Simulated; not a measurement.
Series AlCl2X: r2SCAN-D4/def2-TZVP single points on relaxed structures, gas phase. Core potentials for I, no spin–orbit coupling. Binding counts from free atoms in the multiplicity of their measured ground term, without zero-point energy. A dash marks a value that wasn't run or was left out as unsound. The structures are stationary points that may keep the symmetry of their start. Remarks come from the PBE and PBE0 runs and from stability tests at other levels; not every state was tested. HOMO above LUMO (over both spins in singlets and doublets, within one spin in higher multiplets; at PBE or PBE0), or a gap under 0.15 eV within one spin, warns that the state may not be the lowest or that an electron is smeared out.

| species | atoms | state | geometry | HOMO (eV) | LUMO (eV) | gap (eV) | vertical IE (eV) | vertical triplet (eV) | binding per atom (eV) | point group (within 0.1 Å) | remarks |
| --- | --- | --- | --- | --- | --- | --- | --- | --- | --- | --- | --- |
| AlCl2I (AlICl2) | 4 | singlet | PBE0-D4/def2-SVP | -7.38 | -1.98 | 5.39 | 10.17 | 5.14 | 3.09 | C2v | – |
| AlCl2F | 4 | singlet | r2SCAN-D4/def2-TZVP | -8.56 | -1.72 | 6.84 | 11.67 | 6.44 | 3.81 | C2v | – |
| AlCl2Br (AlBrCl2) | 4 | singlet | B3LYP-D4/def2-SVP | -8.01 | -1.91 | 6.10 | 10.80 | 5.73 | 3.27 | C2v | – |
| AlCl2H (AlHCl2) | 4 | singlet | PBE0-D4/def2-TZVP | -8.31 | -1.86 | 6.45 | 11.27 | 5.74 | 3.07 | C2v | gap within one spin near zero at PBE or PBE0 (+1 doublet), HOMO above LUMO (+1 doublet), gap within one spin near zero at PBE or PBE0 (triplet) |
| AlCl2(CN) (AlCNCl2) | 5 | singlet | r2SCAN-D4/def2-SVP | -8.81 | -2.96 | 5.85 | 11.55 | 5.23 | 4.28 | C2v | gap within one spin near zero at PBE or PBE0 (+1 doublet), gap within one spin near zero at PBE or PBE0 (triplet) |
| AlCl2(OH) (AlCl2OH) | 5 | singlet | PBE0-D4/def2-TZVP | -8.23 | -1.35 | 6.88 | 11.19 | 6.39 | 3.75 | Cs | gap within one spin near zero at PBE or PBE0 (+1 doublet), gap within one spin near zero at PBE or PBE0 (triplet) |
| AlCl2(CCH) (C2HAlCl2) | 6 | singlet | PBE0-D4/def2-SVP | -7.67 | -2.27 | 5.39 | 10.42 | 4.43 | 4.26 | C2v | – |
| AlCl2(NCS) (AlCSNCl2) | 6 | singlet | PBE-D4/def2-SVP | -6.93 | -2.38 | 4.55 | – | 4.05 | 4.27 | C2v | – |
| AlCl2(NCO) (AlCNCl2O) | 6 | singlet | PBE-D4/def2-SVP | -7.96 | -1.87 | 6.09 | – | 5.67 | 4.65 | C2v | – |
| AlCl2(NH2) (AlNCl2H2) | 6 | singlet | PBE0-D4/def2-SVP | -6.90 | -1.02 | 5.88 | 10.13 | 5.53 | 3.52 | C2v | gap within one spin near zero at PBE or PBE0 (+1 doublet), gap within one spin near zero at PBE or PBE0 (triplet) |
| AlCl2Me (CH3AlCl2) | 7 | singlet | PBE0-D4/def2-SVP | -7.87 | -1.35 | 6.53 | 10.68 | 5.90 | 3.66 | – | gap within one spin near zero at PBE or PBE0 (+1 doublet), HOMO above LUMO (+1 doublet), gap within one spin near zero at PBE or PBE0 (triplet) |
| AlCl2(SiH3) (AlSiH3Cl2) | 7 | singlet | PBE0-D4/def2-SVP | -7.48 | -2.44 | 5.05 | 10.11 | 4.17 | 3.08 | Cs | – |
| AlCl2(OMe) (CH3AlCl2O) | 8 | singlet | r2SCAN-D4/def2-SVP | -7.43 | -1.36 | 6.08 | 10.43 | 5.87 | 3.87 | Cs | gap within one spin near zero at PBE or PBE0 (+1 doublet), gap within one spin near zero at PBE or PBE0 (triplet) |
| AlCl2(SMe) (CH3AlCl2S) | 8 | singlet | r2SCAN-D4/def2-SVP | -6.68 | -1.38 | 5.29 | 9.59 | 4.98 | 3.64 | – | gap within one spin near zero at PBE or PBE0 (+1 doublet), gap within one spin near zero at PBE or PBE0 (triplet) |

The gap (eV) runs from 4.55 (AlCl2(NCS)) to 6.88 (AlCl2(OH)). The vertical IE (eV) runs from 9.59 (AlCl2(SMe)) to 11.67 (AlCl2F). The vertical triplet (eV) runs from 4.05 (AlCl2(NCS)) to 6.44 (AlCl2F).

Time and hardware: 68 of the runs behind this (inputs of 4 to 8 atoms) took 0.85 to 38 s of wall time each (median 4.7 s), on 2 to 4 threads of various AMD EPYC, Arm Neoverse and Intel Xeon processors. Among them: PBE0-D4/def2-TZVP single point (14 runs, 4 to 8 atoms), 0.85 to 5.5 s each on 2 to 4 threads; B3LYP-D4/def2-SVP relaxation (4 atoms), 4.5 s on 4 threads; r2SCAN-D4/def2-TZVP relaxation (4 atoms), 4.7 s on 4 threads; r2SCAN-D4/def2-TZVP single point (40 runs, 4 to 8 atoms), 1.6 to 33 s each on 2 to 4 threads; r2SCAN-D4/def2-SVP relaxation (3 runs, 5 to 8 atoms), 7.5 to 38 s each on 4 threads; PBE0-D4/def2-TZVP relaxation (2 runs, 4 to 5 atoms), 3 to 25 s each on 4 threads. Launch command of the longest: `dft run in.yaml --threads 4 --pin off --events-out ev --progress --plain --max-ram 3916MiB`. Each time covers all that its run computed. The hosts were shared, so the times are rough. The program was a development build.
